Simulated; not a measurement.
These are the program with frozen-core SC-NEVPT2@CASSCF(2e,2o)/aug-cc-pVTZ // PBE0-D3(BJ)/def2-TZVPD values and carry that method's errors.

Input:
```yaml
crystal:
  periodic: [false, false, false]
  atoms:
    - { symbol: C, position_ang: [-1.195561, -0.057142, -0.099047] }
    - { symbol: Al, position_ang: [0.388814, -0.034023, 1.138017] }
    - { symbol: C, position_ang: [2.14187, 0.061991, 0.237747] }
    - { symbol: N, position_ang: [3.19087, 0.118476, -0.264667] }
    - { symbol: H, position_ang: [-2.128495, -0.112535, 0.470612] }
    - { symbol: H, position_ang: [-1.162472, -0.922546, -0.769381] }
    - { symbol: H, position_ang: [-1.23285, 0.849371, -0.712349] }
basis:
  gaussian: { orbitals: aug-cc-pVTZ }
correlation:
  method: sc_nevpt2
  active_space: { window: { electrons: 2, orbitals: 2 } }
total_charge: -1
magnetization:
  spin_polarized: false
  initial_magnetization: 2
```

Output:

```
WARN dft: RAYON_NUM_THREADS=2 ignored (pool sized by the plan → 2); use --threads N
Functional definition: HF
1495 factors; integrals over basis functions are off by at most 7.2e-4 eV
mean field evaluation 1: about -10171.1096 eV, gradient 2.5e1 eV
mean field evaluation 2: about -10171.1192 eV, gradient 2.5e1 eV
mean field evaluation 4: about -10174.3495 eV, gradient 5.5e0 eV
mean field evaluation 8: about -10174.5521 eV, gradient 5.7e-1 eV
mean field evaluation 16: about -10174.5616 eV, gradient 2.1e-3 eV
mean field evaluation 32: about -10174.5556 eV, gradient 7.6e-1 eV
mean field -10174.56155983 eV, -373.9082407584 hartree, gradient 1.3e-6 eV, S^2 2.000000; 4 other end points of the search recorded, 0 dependent functions left out
reference -10174.56155983 eV, -373.9082407584 hartree; 19, 17 occupied and 238, 240 virtual orbitals, 1495 factors
state -10174.56155983 eV, -373.9082407584 hartree
state -10174.56155983 eV, -373.9082407584 hartree; corrected -10190.47408273 eV, -374.4930151890 hartree
Total energy: -10190.47408273 eV, -374.4930151890 hartree
```
